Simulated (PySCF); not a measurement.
These are calculated values, ωB97X-D3(BJ)/ma-def2-SVP in PySCF (grid level 2) at geometries from PBE0-D3(BJ)/ma-def2-SVP. ωB97X-D3(BJ) is ωB97X-V with D3(BJ) in place of VV10. Enthalpies at 298.15 K use unscaled GFN2-xTB harmonic frequencies. These were taken at the GFN2-xTB minima.

Question: Rank by gas-phase deprotonation enthalpies (298 K, kJ/mol) at the best site tried, lowest first.
A. `FC(F)(F)c1ccc(C(F)(F)F)cc1` (C8H4F6)
B. 2-phenylmalononitrile, `N#CC(C#N)c1ccccc1` (C9H6N2)
C. 4'-aminoacetophenone, `CC(=O)c1ccc(N)cc1` (C8H9NO)
D. alpha-methylstyrene, `C=C(C)c1ccccc1` (C9H10)

Answer: B (1336), C (1490), A (1581), D (1614).

Sites or products: alpha-methylstyrene: `C=C([CH2-])c1ccccc1`; 2-phenylmalononitrile: `N#C[C-](C#N)c1ccccc1`; 4'-aminoacetophenone: `CC(=O)c1ccc([NH-])cc1`; 1,4-bis(trifluoromethyl)benzene: `FC(F)(F)c1[c-]cc(C(F)(F)F)cc1`.

Others at the same level:
| molecule | gas-phase deprotonation enthalpies (298 K, kJ/mol) at the best site tried |
| --- | --- |
| `OCC(F)(F)C(F)(F)C(F)(F)F` (C4H3F7O) | 1493 |

ma-def2-SVP is a small basis, whose errors can reach tens of kJ/mol.

Run times: 5 timed runs behind this (inputs of 15 to 19 atoms) took 5.9 to 19 min of wall time each (median 18 min), on one thread of various AMD EPYC and Arm Neoverse processors. The hosts were shared with other jobs, which can slow a run.
